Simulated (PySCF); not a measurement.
## Inner-shell spinors of the heavy atoms in ethylgermane (SMILES C[CH2][GeH3])

Atom-mapped SMILES (the numbers label the heavy atoms): `[CH3:1][CH2:2][GeH3:3]`; H(Xn) means a hydrogen on atom n.

Calculated values (PySCF 2.14 with density-fitted X2C routines): core levels, PBE0/pcJ-1 (dyall-v2z on Ge), isolated molecule, finite nuclei, structure from PBE0-D3(BJ)/def2-SVP.

Spinor energies are not binding energies: they lack relaxation and carry the functional's self-interaction error, while the splittings of deep shells compare well with spectra.

Problem. List the spinor energies −ε of Ge3 between 25 eV and 9 keV with their spin–orbit splittings (spin–orbit X2C-1e with SNSO screening).

Solution. 
```tsv
shell	−ε (eV)	splitting (eV)
2s	1390.5	
2p1/2	1235.2	31.76
2p3/2	1203.4	
3s	175.96	
3p1/2	124.36	4.34
3p3/2	120.02	
3d3/2	32.58	0.59
3d5/2	31.99
```

Problem. What binding energies does ΔSCF with one localised hole give?

Solution. 
```
atom   line  binding energy (eV)  −ε less binding energy (eV)  partner line (eV)
 Ge3  2p3/2              1220.37                       -16.93      2p1/2 1252.13
```

−ε falls short of the binding energy where the functional's self-interaction lifts the orbital by more than relaxation lowers the ion. The partner line adds the orbital splitting. Absolute values are off by a few eV, shifts between compounds are better.

The PySCF run behind this (11 atoms in its input) took 47 s on one thread of Arm Neoverse V1, with a peak memory of 1.1 GiB. The host was shared, so the time is rough.
